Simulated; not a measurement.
Values are calculated unless marked as measured or tabulated.
Task: Fm2+, 98 electrons, occupied as [Rn] 5f12. Level of theory: Dirac Kohn-Sham, LDA (Slater exchange, Perdew-Wang correlation), spin-unpolarised, spherical densities, point nucleus; open shells fill j = l - 1/2 first (a radial shooting solver on a logarithmic mesh with Libxc functionals). Some entries of the table are withheld. Estimate them.

orbital  occ.  eigenvalue (eV)  <r^2> (bohr^2)  <r> (bohr)
1s1/2       2        -142478.8       0.0002042     0.01197
2s1/2       2        -27501.79        0.002967     0.04939
2p1/2       2        -26578.47        0.002004     0.03950
2p3/2       4        -20728.19        0.003161     0.05090
3s1/2       2        -7129.400         0.01930      0.1293
3p1/2       2        -6711.921             (1)      0.1208
3p3/2       4        -5334.494             (2)      0.1412
3d3/2       4        -4699.871         0.01723      0.1211
3d5/2       6        -4435.566         0.01881      0.1270
4s1/2       2        -1909.536         0.08804      0.2789
4p1/2       2        -1717.543         0.08693      0.2760
4p3/2       4        -1343.355          0.1128      0.3150
4d3/2       4              (3)          0.1097      0.3086
4d5/2       6              (4)          0.1175      0.3197
4f5/2       6        -588.3642          0.1062      0.3023
4f7/2       8        -569.9468          0.1098      0.3076
5s1/2       2        -449.5560          0.3591      0.5664
5p1/2       2        -370.4939          0.3830      0.5836
5p3/2       4        -272.9918          0.4982      0.6659
5d3/2       4        -159.0026          0.6028      0.7282
5d5/2       6        -144.6394          0.6505      0.7565
6s1/2       2         -74.7839           1.758       1.254
6p1/2       2         -51.4378           2.204       1.399
6p3/2       4         -36.6207           3.176       1.678
5f5/2       6         -20.7502           1.477       1.094
5f7/2       6         -18.7814           1.606       1.136
7s1/2       0         -15.8943           11.22       3.172
6d3/2       0         -13.7741           7.457       2.539
6d5/2       0         -12.9536           8.257       2.674
7p1/2       0         -11.3598           16.01       3.782
7p3/2       0          -9.5045           21.49       4.382
6f5/2       0          -3.8512           60.88       7.314
6f7/2       0          -3.8328           61.92       7.379

Result: 
(1) 3p1/2 <r^2> (bohr^2): 0.01719
(2) 3p3/2 <r^2> (bohr^2): 0.02322
(3) 4d3/2 eigenvalue (eV): -1046.401
(4) 4d5/2 eigenvalue (eV): -980.1053

Time and hardware: the run behind this took 0.19 s of wall time on one thread (processor not recorded).
